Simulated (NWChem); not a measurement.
|  | SMILES | formula | geometry optimised at |
|---|---|---|---|
| A | C[CH](C)[MgH] | C3H8Mg | B3LYP/6-31G* (spherical d) |
| B | [SiH3][Be][SeH] | BeSiH4Se | PBE0/def2-SVP |
| C | [SiH3][O][GeH2][Cl] | GeSiH5OCl | PBE0/def2-SVP |
| D | FB([SiH3])O | BSiH4OF | PBE0/def2-SVP |

Task: Rank by vertical ionisation energy (ΔSCF), lowest first, as NWChem gives it at PBE/6-31G*. Flexible species stand in one conformer each, which need not be the lowest.

Result: A (7.76 eV), B (9.30 eV), C (9.86 eV), D (10.60 eV)
